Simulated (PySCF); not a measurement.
**Md⁸⁹⁺: ionisation energy**

Md⁸⁹⁺ [Ne] 3s2 (1S) → Md⁹⁰⁺ [Ne] 3s1 (2S), as a difference of total energies. Calculation: PySCF 2.14, in an uncontracted even-tempered set (16 s from 36 bohr⁻², ratio 2.5; 13 p from 47 bohr⁻², ratio 2.5; 4 d from 170 bohr⁻², ratio 2.7; 4 f from 250 bohr⁻², ratio 2.7); scalar relativity by spin-free X2C-1e. Correlated levels: outer shells: 1s2 frozen; virtual orbitals above 40 to 60 times the deepest correlated orbital energy dropped. The calculations carry no spin-orbit coupling.

| method | ionisation energy (eV) |
| --- | --- |
| UHF | 15254.5 |
| LDA | 15260.5 |
| PBE | 15270.3 |
| PBE0 | 15266.6 |
| r2SCAN | 15254.5 |
| revPBE | 15268.6 |
| B2PLYP | 15262.7 |
| MP2 (outer shells) | 15257.4 |
| SCS-MP2 (outer shells) | 15257.6 |

Question: How much does correlation contribute at MP2 (outer shells)?

Answer: 15257.4 − (15254.5) = 2.9 eV, measured against UHF.

Breit and QED terms and the two-electron picture change are absent.

For comparison: 15200 ± 300 eV (theoretical estimate listed by NIST; NIST Atomic Spectra Database, ionization energies).
